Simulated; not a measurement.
All-electron atom: Bk in [Rn] 5f9 7s2 (the NIST ground configuration).

All-electron calculation, non-relativistic Kohn-Sham, PBE, spin-polarised, spherical densities, point nucleus; open shells are filled with parallel spins first (spin-orbit coupling, left out, can overturn this in heavy ions); relativity is left out, which matters for an element this heavy. Program: a radial shooting solver on a logarithmic mesh with Libxc functionals.

Energy parts (Ry):
| part | energy |
|---|---|
| total | -58209.4216 |
| kinetic | 58198.2883 |
| electron-nucleus | -138123.6664 |
| Hartree | 22666.4267 |
| exchange-correlation | -950.4702 |

Orbitals (lengths in bohr, moments of r in powers of bohr; <r^-3> diverges for s and p1/2; r(max) is where P^2 peaks; r(90%) holds 90 % of the orbital's charge):
orbital,occ.,eigenvalue (Ry),r(90%),r(max),<r^-3>,<1/r>
1s up,1,-8241.463,0.0277,0.01035,-,96.44
1s down,1,-8241.463,0.0277,0.01035,-,96.44
2s up,1,-1444.617,0.0996,0.05591,-,22.92
2s down,1,-1444.612,0.0996,0.05591,-,22.92
2p up,3,-1400.236,0.0884,0.04324,33200,22.97
2p down,3,-1400.233,0.0884,0.04324,33200,22.97
3s up,1,-370.1372,0.235,0.1506,-,9.069
3s down,1,-370.0734,0.235,0.1506,-,9.069
3p up,3,-348.1694,0.227,0.1409,7602,9.037
3p down,3,-348.1108,0.227,0.1409,7603,9.037
3d up,5,-307.1229,0.203,0.1096,1392,8.995
3d down,5,-307.0800,0.203,0.1096,1392,8.995
4s up,1,-95.66904,0.485,0.3262,-,4.151
4s down,1,-95.64572,0.485,0.3262,-,4.151
4p up,3,-85.33422,0.488,0.3224,2015,4.078
4p down,3,-85.30915,0.488,0.3224,2015,4.078
4d up,5,-66.01312,0.491,0.3090,341.3,3.936
4d down,5,-65.98265,0.491,0.3091,341.2,3.936
4f up,7,-39.08884,0.485,0.2594,90.57,3.719
4f down,7,-39.03998,0.485,0.2595,90.56,3.719
5s up,1,-20.78249,0.977,0.6617,-,1.957
5s down,1,-20.57470,0.976,0.6608,-,1.961
5p up,3,-16.64877,1.02,0.6791,500.3,1.868
5p down,3,-16.43251,1.02,0.6781,503.4,1.873
5d up,5,-9.35154,1.15,0.7217,71.52,1.669
5d down,5,-9.11999,1.15,0.7201,72.01,1.673
5f up,7,-0.91980,1.76,0.8582,10.24,1.191
5f down,2,-0.69929,1.83,0.8570,10.02,1.174
6s up,1,-2.80037,2.25,1.424,-,0.8176
6s down,1,-2.65768,2.28,1.436,-,0.8041
6p up,3,-1.67393,2.58,1.563,73.24,0.7175
6p down,3,-1.56378,2.64,1.583,68.79,0.7016
7s up,1,-0.24560,6.85,4.029,-,0.2627
7s down,1,-0.23653,6.99,4.122,-,0.2572

The highest occupied level is 7s down at -3.218 eV. Summed over all electrons, <r^2> = 107.8 bohr^2, which gives a Langevin (diamagnetic) susceptibility term of -85.4 x 10^-6 cm^3/mol. Virial ratio -V/T = 2.00019.

The run behind this took 0.26 s of wall time on one thread (processor not recorded).
